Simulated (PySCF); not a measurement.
CH₄ClNOSi₂. Atoms are numbered in the order given.

```xyz
10

Cl     1.9056    -0.8047    -1.0618
Si     0.7579    -0.1199     0.5307
O      0.2426     1.5029     0.1549
C     -1.0939     1.6605    -0.0988
N     -2.0154     0.7762    -0.0066
Si    -1.4812    -0.8355     0.5233
H      1.6497     0.0071     1.7244
H     -1.3065     2.7067    -0.4056
H     -1.8150    -1.8939    -0.4845
H     -2.0679    -1.1829     1.8610
```

Geometry: PBE-D3(BJ)/def2-SVP. The structure was generated by enumeration; whether it is a known compound was not checked.

These are HF/def2-TZVP in PySCF values and carry that method's errors.

ESP charges are fitted to the potential on shells at 1.4 to 2.0 van der Waals radii. Atomic charges (e):

```
atom    IAO  Mulliken  Löwdin  ESP fit  meta-Löwdin
----  -----  --------  ------  -------  -----------
Cl1   -0.36     -0.30    0.18    -0.12          [?]
Si2    0.95      0.60   -0.03     0.11          [?]
O3    -0.69     -0.50    0.03    -0.37        -0.66
C4     0.35      0.33   -0.29     0.60          [?]
N5    -0.70     -0.54   -0.11    -0.73        -0.63
Si6    0.76      0.37    0.22     0.66         0.63
H7    -0.15     -0.02   -0.04     0.04          [?]
H8     0.15      0.14    0.13     0.05         0.12
H9    -0.15     -0.03   -0.04    -0.11        -0.12
H10   -0.16     -0.04   -0.05    -0.11        -0.12
```

What belongs in the gaps? (Estimate from the structure and the level; the computed values follow.)


- Cl1, meta-Löwdin: -0.33
- Si2, meta-Löwdin: 0.86
- C4, meta-Löwdin: 0.36
- H7, meta-Löwdin: -0.11

Computed Mayer and Wiberg (Löwdin basis) orders of the bonds:
```csv
bond,Mayer,Wiberg
Cl1–Si2,1.06,1.77
Si2–O3,0.92,1.26
O3–C4,1.06,1.66
C4–N5,1.88,2.32
Si2–Si6,0.96,1.01
N5–Si6,1.03,1.26
Si2–H7,0.95,0.94
C4–H8,0.97,0.88
Si6–H9,0.96,0.95
Si6–H10,0.96,0.95
```
